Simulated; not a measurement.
Results of a calculation; reference values are marked as such.
Isoelectronic series with 23 electrons, each ion in its NIST ground configuration. Level of theory: scalar-relativistic Kohn-Sham, PBE, spin-polarised, spherical densities, finite nucleus; open shells are filled with parallel spins first (spin-orbit coupling, left out, can overturn this in heavy ions); Fermi nuclear charge, rms radius of each element as measured or else 0.836 A^(1/3) + 0.57 fm (a radial shooting solver on a logarithmic mesh with Libxc functionals). Total energies (hartree) and mean radii <r> (bohr) (* marks an orbital that is empty in some or all of the ions):

ion    configuration  E (hartree)  4s down*  4s up*   3d up  3p down
V       [Ar] 3d3 4s2   -949.06916     3.481   3.283   1.414    1.020
Ga8+        [Ar] 3d5  -1920.65479     1.448   1.433  0.6236   0.6323
Ag24+       [Ar] 3d5  -4981.69415    0.7034  0.7001  0.3100   0.3437
Cs32+       [Ar] 3d5   -7098.8414    0.5595  0.5575  0.2490   0.2790
Eu40+       [Ar] 3d5   -9634.4362    0.4627  0.4613  0.2081   0.2341
Lu48+       [Ar] 3d5  -12616.9700    0.3925  0.3915  0.1786   0.2010
Au56+       [Ar] 3d5  -16083.8261    0.3389  0.3382  0.1563   0.1756
Fr64+       [Ar] 3d5  -20083.7851    0.2963  0.2957  0.1388   0.1554
Am72+       [Ar] 3d5  -24683.1847    0.2613  0.2608  0.1246   0.1389
Lr80+       [Ar] 3d5  -29975.2197    0.2316  0.2312  0.1129   0.1251

Cost: 10 timed runs behind this took 0.1 to 0.12 s of wall time each (median 0.1 s), on one thread (processor not recorded).
